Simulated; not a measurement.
## A basis-limit estimate, worked out

An elementary step of CH$_{7}$ClOSi, singlet (SiH₃Cl ([SiH3][Cl]) + CH₄O ([CH3][OH]) → CH₆OSi ([CH3][O][SiH3]) + HCl; bonds formed: Si1–O7, Cl2–H6; bonds broken: Si1–Cl2, H6–O7). “Start” is the structure reached by relaxing down from the saddle towards the reactants; PBE0-D4/def2-TZVP structures. The saddle:

Si1  (-0.720, 1.117, -0.322)
Cl2  (1.175, 1.496, -1.807)
H3  (-1.485, 0.738, -1.528)
H4  (-1.581, 0.548, 0.781)
H5  (-0.608, 2.535, 0.068)
H6  (1.288, 0.117, -0.477)
O7  (0.598, -0.040, 0.240)
C8  (0.377, -1.388, 0.675)
H9  (0.215, -2.039, -0.185)
H10  (1.247, -1.708, 1.246)
H11  (-0.507, -1.376, 1.309)
(Å)

Program: an electronic-structure code. Basis: def2-TZVPP and def2-QZVPP. Cores are frozen in the correlated methods.

Energies in eV:

| quantity | saddle | start |
| --- | --- | --- |
| Hartree–Fock, triple zeta (X = 3) | -23546.07476 | -23547.20309 |
| Hartree–Fock, quadruple zeta (X = 4) | -23546.83882 | -23547.95592 |
| MP2 correlation, X = 3 | -20.84425 | -20.49933 |
| MP2 correlation, X = 4 | -22.53582 | -22.17267 |
| CCSD(T) correlation, X = 3 | -23.08216 | -22.78296 |

(1) Work out the barrier at the basis limit: extrapolate Hartree–Fock as E(X) = E∞ + A exp(−7.88 √X) and the MP2 correlation as E(X) = E∞ + B X^−2.97 (the exponents that Neese and Valeev fitted for def2-TZVPP and QZVPP), then add CCSD(T) − MP2 in triple zeta.

No T1 diagnostic of these runs exceeds 0.011.

Answers

(1) Each step is linear, so take the differences first (saddle − start): Hartree–Fock 1.12833 (X = 3) and 1.11710 (X = 4); MP2 correlation -0.34492 and -0.36315; CCSD(T) correlation -0.29920.
Two points give E∞ = E(4) + w [E(4) − E(3)], with w = 1/(exp(7.88 (2 − √3)) − 1) = 0.1377 for Hartree–Fock and w = 1/((4/3)^2.97 − 1) = 0.7407 for the correlation.
Hartree–Fock: 1.11710 + 0.1377 × (-0.01123) = 1.1156 eV.
MP2 correlation: -0.36315 + 0.7407 × (-0.01823) = -0.3767 eV.
CCSD(T) − MP2: -0.29920 − (-0.34492) = 0.0457 eV.
Sum: 1.1156 + (-0.3767) + 0.0457 = 0.7846 eV, or 18.09 kcal/mol. Plain CCSD(T) in triple zeta gives 0.8291 eV, so the larger basis shifts the result by -0.0445 eV.

The step is the kind of ligand exchange by which a precursor binds to a hydroxyl group, or is hydrolysed, in atomic layer deposition of oxides.

Labels in which every atom is bracketed show which atoms are joined, not bond orders.

For scale, one of the runs: CCSD(T)/def2-TZVPP, 244 basis functions, launched by `dft run in.yaml --threads 4 --pin off --events-out ev --progress --plain --max-ram 9574MiB`. Hardware: 4 CPU threads of an Arm Neoverse V2, shared host. Wall time 110 s; peak host memory 4.7 GiB.
